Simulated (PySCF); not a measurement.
Work out the structure from these simulated measurements.

Formula: C6H9N.

- Rotational structure: rotational constants A, B, C: 11.908, 0.987, 0.974 GHz [GFN2-xTB]
- 13C NMR: chemical shifts (computed TMS as zero) by class: 167.1 (1 C), 153.6 (1 C), 142.7 (1 C), 125.7 (1 C), 125.2 (1 C), 49.3 (1 C) ppm [GIAO PBE0/pcSseg-1]
- Triplet: lowest triplet excitation (Tamm–Dancoff): 3.41 eV [TDA CAM-B3LYP/def2-SVPD]
- Dipole: 1.44 D [CAM-B3LYP/def2-SVPD]
- 1H NMR: chemical shifts (computed TMS as zero) by class: 7.50 (1 H), 6.96 (1 H), 5.98 (1 H), 5.97 (1 H), 5.55 (1 H), 5.45 (1 H), 5.40 (1 H), 3.18 (2 H) ppm [GIAO PBE0/pcSseg-1]
- Polarisability: 89.3 au [CAM-B3LYP/def2-SVPD]
- Couplings: largest of the computed one-bond spin–spin couplings (means over like bonds): 13C–1H +166.8, 13C–1H +164.0, 13C–1H +163.5, 13C–1H +163.3, 13C–1H +161.6, 13C–1H +161.2, 13C–1H +161.1, 13C–1H +136.8 (×2) Hz [B3LYP/pcJ-1, spin–dipole term left out]

Gas-phase values; electronic properties from PySCF, density fitting. Levels stand in brackets. Geometry: GFN2-xTB, one conformer, isolated molecule. NMR classes are plain means over equivalent atoms (diastereotopic ones count apart unless rotation or inversion swaps them), as if these changed places fast.

Task: What is the compound? Reason from the data.

Result: Numbering: `[CH2:1]=[CH:2][CH2:3]/[CH:4]=[N:5]/[CH:6]=[CH2:7]`. Its formula, C6H9N, gives 3 degrees of unsaturation: 0 rings and 3 π bonds in the structure found. 6 carbons fall into 6 classes; from least to most shielded: imine carbon [C4] (167.1 ppm), vinylic carbon bearing nitrogen [C6] (153.6 ppm), alkene CH carbon [C2] (142.7 ppm), terminal =CH2 carbon [C7] (125.7 ppm), terminal =CH2 carbon [C1] (125.2 ppm), allylic carbon [C3] (49.3 ppm). Hydrogen classes from least to most shielded: 1 H on an imine carbon, C4 (7.50 ppm), 1 H on a vinylic carbon bearing nitrogen, C6 (6.96 ppm), 1 H on a terminal =CH2 carbon, C7 (5.98 ppm), 1 H on an alkene CH carbon, C2 (5.97 ppm), 1 H on a terminal =CH2 carbon, C1 (5.55 ppm), 1 H on a terminal =CH2 carbon, C1 (5.45 ppm), 1 H on a terminal =CH2 carbon, C7 (5.40 ppm), 2 H on an allylic carbon, C3 (3.18 ppm). The couplings run between: +166.8 Hz, terminal =CH2 carbon [C7] and its hydrogen; +164.0 Hz, alkene CH carbon [C2] and its hydrogen; +163.5 Hz, terminal =CH2 carbon [C1] and its hydrogen; +163.3 Hz, terminal =CH2 carbon [C7] and its hydrogen; +161.6 Hz, vinylic carbon bearing nitrogen [C6] and its hydrogen; +161.2 Hz, terminal =CH2 carbon [C1] and its hydrogen; +161.1 Hz, imine carbon [C4] and its hydrogen; +136.8 Hz, allylic carbon [C3] and its hydrogen (with 1 like pair). The optimised geometry has point group C1 and is an asymmetric top. Structure: `C=CC/C=N/C=C`. Computed isomers that give other values at the same levels: `C=C(C)[C@H](C)C#N` (13C chemical shifts (computed TMS as zero) by class: 152.3 (1 C), 125.8 (1 C), 120.8 (1 C), 35.5 (1 C), 21.7 (1 C), 20.3 (1 C) ppm); `N#CC1CCCC1` (rotational constant A: 5.318 GHz; this holds for the one conformer computed); `CC(C)=C(C)C#N` (13C chemical shifts (computed TMS as zero) by class: 163.9 (1 C), 124.7 (1 C), 109.8 (1 C), 28.7 (1 C), 22.0 (1 C), 19.4 (1 C) ppm). The assignments are read from this structure; whether some other isomer fits the data as well wasn't checked.

Shape of the structure used: `[CH2:1]=[CH:2][CH2:3]/[CH:4]=[N:5]/[CH:6]=[CH2:7]`: C1–C2–C3–C4 -113°, C2–C3–C4–N5 -110°, C4–N5–C6–C7 -179°.

Timing: 6 timed runs behind this (inputs of 16 atoms) took 18 to 76 s of wall time each (median 50 s), on one thread (processor not recorded). Among them: PBE0/pcSseg-1 NMR shielding (3 runs), 18 to 54 s each; TDDFT CAM-B3LYP/def2-SVPD, 46 s; B3LYP/pcJ-1 indirect spin-spin coupling, 76 s. The times give a sense of scale, and aren't a controlled comparison.
